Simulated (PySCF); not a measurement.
A series of related molecules.

All values: PBE0/pcSseg-1 (PySCF) at GFN2-xTB geometries, gas phase, one conformer each.

Question: Rank by dipole moment, lowest first.
A. `[CH3:1][C:2](=[O:3])[SiH2:4][C@H:5]([SiH3:6])[S:7][SiH3:8]` with C1–C2–Si4–C5 162°, C2–Si4–C5–Si6 38°, Si4–C5–S7–Si8 59°
B. `[O:1]=[CH:2][C:3](=[O:4])[SiH2:5][C@@H:6]([SiH3:7])[S:8][SiH3:9]` with O1–C2–C3–O4 114°, C2–C3–Si5–C6 69°, C3–Si5–C6–Si7 60°, Si5–C6–S8–Si9 135°
C. `[CH3:1][C:2](=[O:3])[SiH2:4][Si@H:5]([SiH3:6])[S:7][SiH3:8]` with C1–C2–Si4–Si5 -162°, C2–Si4–Si5–Si6 -37°, Si4–Si5–S7–Si8 74°
D. `[CH3:1][C:2](=[O:3])[Si@@H:4]1[SiH2:5][S:6][C@H:7]1[SiH3:8]` with C1–C2–Si4–Si5 166°, C2–Si4–Si5–S6 -117°, Si4–Si5–S6–C7 6°, Si5–S6–C7–Si8 -134°, C2–Si4–C7–S6 127°
E. `[O:1]=[C:2]([SiH3:3])[SiH2:4][C@@H:5]([SiH3:6])[S:7][SiH3:8]` with O1–C2–Si4–C5 -27°, C2–Si4–C5–Si6 172°, Si4–C5–S7–Si8 115°
F. `[CH3:1][S:2][C@@H:3]([SiH3:4])[SiH2:5][C:6]([CH3:7])=[O:8]` with C1–S2–C3–Si4 -57°, S2–C3–Si5–C6 -96°, C3–Si5–C6–C7 -141°

Answer: E (1.05 D), B (1.93 D), F (2.40 D), D (2.56 D), C (3.03 D), A (3.33 D).

Question: Rank by the highest IAO charge on any atom, highest value first.
A. `[SiH3]S[Si@@H]([SiH3])[SiH2]C(C)=O`
B. `[SiH3][C@H]([SiH2]C([SiH3])=O)S[SiH3]`
C. `CC(=O)[Si@@H]1[SiH2]S[C@H]1[SiH3]`
D. `O=C(C)[SiH2][C@@H](S[SiH3])[SiH3]`

Answer: B (+0.689 e), D (+0.672 e), C (+0.611 e), A (+0.545 e).

All values together:

| SMILES | change | formula | μ (D) | HOMO (eV) | LUMO (eV) | lowest IAO charge (e) | highest IAO charge (e) | lowest Hirshfeld charge (e) | highest Hirshfeld charge (e) |
| --- | --- | --- | --- | --- | --- | --- | --- | --- | --- |
| CC(=O)[SiH2][C@H]([SiH3])S[SiH3] | parent | C3H12OSSi3 | 3.33 | -6.67 | -1.51 | -0.727 (C) | +0.672 (Si) | -0.198 (C) | +0.312 (Si) |
| O=CC(=O)[SiH2][C@@H]([SiH3])S[SiH3] | CH2 replaced by C=O | C3H10O2SSi3 | 1.93 | -6.77 | -2.44 | -0.723 (C) | +0.699 (Si) | -0.198 (C) | +0.314 (Si) |
| CC(=O)[SiH2][Si@H]([SiH3])S[SiH3] | C replaced by Si | C2H12OSSi4 | 3.03 | -6.83 | -1.50 | -0.471 (C) | +0.545 (Si) | -0.191 (S) | +0.288 (Si) |
| CS[C@@H]([SiH3])[SiH2]C(C)=O | Si replaced by C | C4H12OSSi2 | 2.40 | -6.11 | -1.34 | -0.732 (C) | +0.672 (Si) | -0.201 (C) | +0.313 (Si) |
| O=C([SiH3])[SiH2][C@@H]([SiH3])S[SiH3] | C replaced by Si | C2H12OSSi4 | 1.05 | -6.48 | -1.83 | -0.721 (C) | +0.689 (Si) | -0.197 (C) | +0.307 (Si) |
| CC(=O)[SiH2][C@H]1[SiH2][SiH2]S1 | ring closed by a new Si-Si bond | C3H10OSSi3 | 3.32 | -6.42 | -1.53 | -0.720 (C) | +0.689 (Si) | -0.206 (C) | +0.316 (Si) |
| CC(=O)[Si@@H]1[SiH2]S[C@H]1[SiH3] | ring closed by a new Si-Si bond | C3H10OSSi3 | 2.56 | -6.82 | -1.58 | -0.714 (C) | +0.611 (Si) | -0.223 (O) | +0.293 (Si) |

Conformers: `[CH3:1][C:2](=[O:3])[SiH2:4][C@H:5]([SiH3:6])[S:7][SiH3:8]` with C1–C2–Si4–C5 162°, C2–Si4–C5–Si6 38°, Si4–C5–S7–Si8 59°; `[O:1]=[CH:2][C:3](=[O:4])[SiH2:5][C@@H:6]([SiH3:7])[S:8][SiH3:9]` with O1–C2–C3–O4 114°, C2–C3–Si5–C6 69°, C3–Si5–C6–Si7 60°, Si5–C6–S8–Si9 135°; `[CH3:1][C:2](=[O:3])[SiH2:4][Si@H:5]([SiH3:6])[S:7][SiH3:8]` with C1–C2–Si4–Si5 -162°, C2–Si4–Si5–Si6 -37°, Si4–Si5–S7–Si8 74°; `[CH3:1][S:2][C@@H:3]([SiH3:4])[SiH2:5][C:6]([CH3:7])=[O:8]` with C1–S2–C3–Si4 -57°, S2–C3–Si5–C6 -96°, C3–Si5–C6–C7 -141°; `[O:1]=[C:2]([SiH3:3])[SiH2:4][C@@H:5]([SiH3:6])[S:7][SiH3:8]` with O1–C2–Si4–C5 -27°, C2–Si4–C5–Si6 172°, Si4–C5–S7–Si8 115°; `[CH3:1][C:2](=[O:3])[SiH2:4][C@H:5]1[SiH2:6][SiH2:7][S:8]1` with C1–C2–Si4–C5 162°, C2–Si4–C5–Si6 44°, Si4–C5–Si6–Si7 133°, C5–Si6–Si7–S8 -7°, Si6–Si7–S8–C5 7°, Si4–C5–S8–Si7 -135°; `[CH3:1][C:2](=[O:3])[Si@@H:4]1[SiH2:5][S:6][C@H:7]1[SiH3:8]` with C1–C2–Si4–Si5 166°, C2–Si4–Si5–S6 -117°, Si4–Si5–S6–C7 6°, Si5–S6–C7–Si8 -134°, C2–Si4–C7–S6 127°.

Give the shifts from the parent, `CC(=O)[SiH2][C@H]([SiH3])S[SiH3]`.

| SMILES | change in μ (D) | change in HOMO (eV) | change in LUMO (eV) |
| --- | --- | --- | --- |
| O=CC(=O)[SiH2][C@@H]([SiH3])S[SiH3] | -1.40 | -0.10 | -0.93 |
| CC(=O)[SiH2][Si@H]([SiH3])S[SiH3] | -0.30 | -0.16 | +0.01 |
| CS[C@@H]([SiH3])[SiH2]C(C)=O | -0.93 | +0.56 | +0.17 |
| O=C([SiH3])[SiH2][C@@H]([SiH3])S[SiH3] | -2.28 | +0.19 | -0.32 |
| CC(=O)[SiH2][C@H]1[SiH2][SiH2]S1 | -0.01 | +0.25 | -0.02 |
| CC(=O)[Si@@H]1[SiH2]S[C@H]1[SiH3] | -0.77 | -0.15 | -0.07 |

Timing: 7 timed runs behind this (PBE0/pcSseg-1 NMR shielding; inputs of 18 to 20 atoms) took 47 s to 2 min of wall time each (median 92 s), on one thread of Arm Neoverse N1 or Arm Neoverse V2. The hosts were shared, so the times are rough.
